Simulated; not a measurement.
# Reading a saddle point

A first-order saddle point of CH8ClNSi, singlet, PBE0-D4/def2-TZVP, with one imaginary mode of 1437i cm⁻¹:

```xyz
12
angstrom
Si -1.2148 0.5528 0.1033
H -0.7084 -0.2110 1.7036
H -1.3716 1.0646 -1.2995
H -2.5284 -0.0660 0.3923
Cl -0.6936 2.3653 0.9685
H -0.2243 -0.8421 0.9438
N 0.0667 -0.7426 -0.2567
C 1.4462 -0.2734 -0.3802
H -0.1780 -1.4043 -0.9879
H 1.6925 0.3100 0.5105
H 1.5805 0.3651 -1.2564
H 2.1333 -1.1183 -0.4413
```

Basis: def2-TZVPP and def2-QZVPP; cores frozen in the correlated methods. Extrapolation: Hartree–Fock as exp(−7.88 √X), correlation as X^−2.97.

Which contacts change along the imaginary mode, and what lies on either side? (A judgement: the text doesn't fix the answer.)

By the calculation: The step is SiH₃Cl ([SiH3][Cl]) + CH₅N ([CH3][NH2]) → CH₆ClNSi ([CH3][NH][SiH2][Cl]) + H₂, with the molecules in contact on both sides. Shortening one way: Si1–N7, H2–H6; lengthening the same way: Si1–H2, H6–N7.
```csv
pair,one side (Å),saddle (Å),other side (Å)
Si1–N7,2.28,1.86,1.70
H2–H6,2.69,1.10,0.75
Si1–H2,1.48,1.84,4.34
H6–N7,1.01,1.24,3.19
```

Which side is lower, and how far does the saddle lie above each? (Judge from chemistry; the value comes from the calculation.)

By the calculation: The side with Si1–N7, H2–H6 short is lower by 0.175 eV; the saddle lies 2.226 eV above it and 2.051 eV above the other (CCSD(T) at an estimated basis limit (MP2 extrapolated from triple and quadruple zeta, plus CCSD(T) − MP2 in triple zeta); electronic energies).

T1 diagnostic: at most 0.011.

Labels in which every atom is bracketed show which atoms are joined, not bond orders.

For scale, one of the runs: CCSD(T)/def2-TZVPP, 258 basis functions (an equivalent command: `dft run in.yaml --threads 4`). The run took 2.2 min on 4 CPU threads (shared host), with 5.7 GiB of host memory at its peak.
